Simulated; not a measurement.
Results of a calculation; reference values are marked as such.
Correlation energies from several functionals, in hartree. Species: Zr4+ [Kr]; Ca [Ar] 4s2; Re2+ [Xe] 4f14 5d5; P [Ne] 3s2 3p3; Ga+ [Ar] 3d10 4s2. Code: a radial shooting solver on a logarithmic mesh with Libxc functionals. Model: non-relativistic Kohn-Sham, LDA (Slater exchange, Perdew-Wang correlation), spin-polarised, spherical densities, point nucleus. Every spin shell is full or empty, so the densities are truly spherical. Functionals are evaluated on that one density, not self-consistently.

[
 {"functional": "PW92", "Zr4+": "-3.4738", "Ca": "-1.5762", "Re2+": "-7.5881", "P": "-1.1123", "Ga+": "-2.7137"},
 {"functional": "PBE", "Zr4+": "-1.8539", "Ca": "-0.77263", "Re2+": "-4.4335", "P": "-0.52375", "Ga+": "-1.4305"},
 {"functional": "LYP", "Zr4+": "-1.8260", "Ca": "-0.83307", "Re2+": "-3.9384", "P": "-0.56758", "Ga+": "-1.4573"},
 {"functional": "P86", "Zr4+": "-2.1128", "Ca": "-0.88832", "Re2+": "-4.9778", "P": "-0.59461", "Ga+": "-1.6273"},
 {"functional": "OP (B88)", "Zr4+": "-1.7764", "Ca": "-0.79646", "Re2+": "-3.8548", "P": "-0.54326", "Ga+": "-1.4039"},
 {"functional": "TPSS", "Zr4+": "-1.8572", "Ca": "-0.77813", "Re2+": "-4.4283", "P": "-0.52887", "Ga+": "-1.4346"},
 {"functional": "B95", "Zr4+": "-2.2735", "Ca": "-0.91091", "Re2+": "-5.4946", "P": "-0.60009", "Ga+": "-1.7212"},
 {"functional": "Tao-Mo", "Zr4+": "-1.7767", "Ca": "-0.71602", "Re2+": "-4.3301", "P": "-0.47734", "Ga+": "-1.3657"}
]

Timing: 5 timed runs behind this took 0.18 to 0.4 s of wall time each (median 0.25 s), on one thread (processor not recorded).
